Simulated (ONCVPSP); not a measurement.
**Cutoff test, germanium, ONCV**

```
Element                 : germanium
Generator               : ONCVPSP 4.0.1
Type                    : optimised norm-conserving Vanderbilt (ONCV)
Functional              : PBE
Relativity              : fully relativistic
Frozen core             : [Ar] 3d10
Valence charge          : 4
Reference configuration : 4s2 (charge +2)
Partial waves           : 4s: rc 1.80 bohr, ncon 3, nbas 6, qcut 2.9 1/bohr, 3 projectors, debl 1.3 Ha; p scattering state at 0.28 Ha: rc 1.50 bohr, ncon 3, nbas 6, qcut 4.9 1/bohr, 1 projector; d scattering state at 0.45 Ha: rc 1.90 bohr, ncon 4, nbas 9, qcut 5.9 1/bohr, 2 projectors, debl 1.8 Ha
Local potential         : polynomial inside 1.20 bohr (lpopt 5, dvloc0 0 Ha)
Core correction         : none
```

Open shells are filled in proportion to 2j + 1.

In the p channel the program set the typed energies aside and used 0.050 Ha (j = l + 1/2; the other j can differ).

Task: For each optimised wave give the share of its norm inside rc, the residual kinetic energy above qcut (Ha) and the cutoffs (Ha) for errors of 10, 1, 0.1 and 0.01 mHa per electron.

Result:

```
               wave  norm inside rc  residual KE  10 mHa  1 mHa  0.1 mHa  0.01 mHa
                 4s           0.465      1.6e-02     5.2   24.9     42.5      87.7
      s projector 2           0.069      1.2e-02     4.4   12.0     27.2      58.5
      s projector 3           0.055      5.6e-02     6.2   14.8     30.6      49.6
p projector 1 j=3/2           0.080      1.1e-04     3.0    9.1     12.2      35.8
p projector 1 j=1/2           0.178      1.7e-04     2.9    8.5     31.0      77.5
d projector 1 j=5/2           0.137      8.9e-05     4.2   11.9     17.3      78.3
d projector 2 j=5/2           0.123      1.1e-02    18.1   94.3    110.5     143.3
d projector 1 j=3/2           0.157      3.2e-04     9.4   15.0     47.9      85.8
d projector 2 j=3/2           0.123      5.7e-02    67.1  106.5    133.8     196.2
```

The occupied waves need 25 Ha and 42 Ha for 1 and 0.1 mHa. The cutoffs count occupied waves only; projector 2 of the d channel, the hardest unoccupied one, needs 107 Ha at the loose tolerance. Note: no bound ghost flagged; GHOST(+) flagged for s at 135.8 eV.

Cost: the ONCVPSP run behind this took 5.4 s of wall time on one thread (processor not recorded).
